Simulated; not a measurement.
Ni2+, 26 electrons, occupied as [Ar] 3d8.

All-electron calculation, scalar-relativistic Kohn-Sham, BP86, spin-polarised, spherical densities, point nucleus; open shells are filled with parallel spins first. Program: a radial shooting solver on a logarithmic mesh with Libxc functionals.

Energy parts (eV):
| part | energy |
|---|---|
| total | -41363.259 |
| kinetic | 41938.725 |
| electron-nucleus | -98759.028 |
| Hartree | 17180.915 |
| exchange-correlation | -1723.872 |

Orbitals (lengths in bohr, moments of r in powers of bohr; <r^-3> diverges for s and p1/2; r(max) is where P^2 peaks):
orbital  occ.  eigenvalue (eV)  <r^-3>   r(max)     <r^2>   <1/r>
1s down     1        -8234.637       -  0.03539  0.003934   28.10
1s up       1        -8234.634       -  0.03539  0.003934   28.10
2s up       1        -1001.970       -   0.2045   0.07083   6.069
2s down     1        -1000.880       -   0.2045   0.07073   6.073
2p up       3        -864.6835   624.1   0.1648   0.05694   5.956
2p down     3        -863.8612   625.0   0.1647   0.05683   5.960
3s up       1        -131.7608       -   0.6394    0.6329   1.918
3s down     1        -129.5508       -   0.6398    0.6354   1.914
3p up       3         -92.1061   79.48   0.6469    0.7147   1.771
3p down     3         -89.9414   78.88   0.6477    0.7194   1.765
3d up       5         -29.3416   7.213   0.6286     1.196   1.394
3d down     3         -27.3414   7.042   0.6323     1.256   1.375
4s up       0         -21.7969       -    1.993     6.063  0.5659
4s down     0         -21.1230       -    2.020     6.274  0.5552
4p up       0         -14.9489   5.868    2.365     8.983  0.4627
4p down     0         -14.4920   5.483    2.412     9.398  0.4510

The highest occupied level is 3d down at -27.341 eV. For comparison, the ionisation energy in NIST's Atomic Spectra Database is 35.19 eV (measured). In exact Kohn-Sham theory the highest level is minus the ionisation energy, but local and semilocal functionals leave it too shallow, through self-interaction and a potential that decays too fast; potentials with the right tail come closer. The density falls to 0.001 e/bohr^3 at r = 2.96 bohr. Summed over all electrons, <r^2> = 15.81 bohr^2, which gives a Langevin (diamagnetic) susceptibility term of -12.5 x 10^-6 cm^3/mol.

Run time: the calculation behind this took 0.18 s of wall time on one thread (processor not recorded).
